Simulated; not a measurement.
Values are calculated unless marked as measured or tabulated.
Exchange energies: the exact (Fock) value of the Kohn-Sham orbitals and density-functional approximations, as 100 (|E| - |E exact|)/|E exact|, negative where the magnitude is too small. Species: Ni10+ [Ar]; Lr2+ [Rn] 5f14 7s1; Ti4+ [Ar]; Cu [Ar] 3d10 4s1; Sb3+ [Kr] 4d10 5s2. Level of theory: non-relativistic Kohn-Sham, exchange-only PBE, spin-polarised, spherical densities, point nucleus (a radial shooting solver on a logarithmic mesh with Libxc functionals). Every spin shell is full or empty, so the densities are truly spherical. Functionals are evaluated on that one density, not self-consistently.

| functional | Ni10+ | Lr2+ | Ti4+ | Cu | Sb3+ |
|---|---|---|---|---|---|
| exact (hartree) | -53.7690 | -519.425 | -39.6568 | -65.4897 | -162.906 |
| LDA | -6.97 | -3.36 | -7.28 | -5.61 | -4.83 |
| PBE | -0.50 | -0.30 | -0.55 | +0.08 | -0.42 |
| PW86 | +0.30 | -0.44 | +0.33 | +0.70 | -0.19 |
| AM05 | -6.18 | -3.20 | -6.45 | -5.06 | -4.49 |
| EV93 | +0.66 | -0.54 | +0.76 | +0.73 | -0.28 |
| TPSS | +0.12 | -0.46 | +0.13 | +0.48 | -0.29 |
| revTPSS | -0.62 | -0.86 | -0.59 | -0.27 | -0.92 |
| MVS | -0.17 | +0.05 | -0.18 | +0.33 | +0.07 |

Timing: 5 timed runs behind this took 0.12 to 0.39 s of wall time each (median 0.21 s), on one thread (processor not recorded).
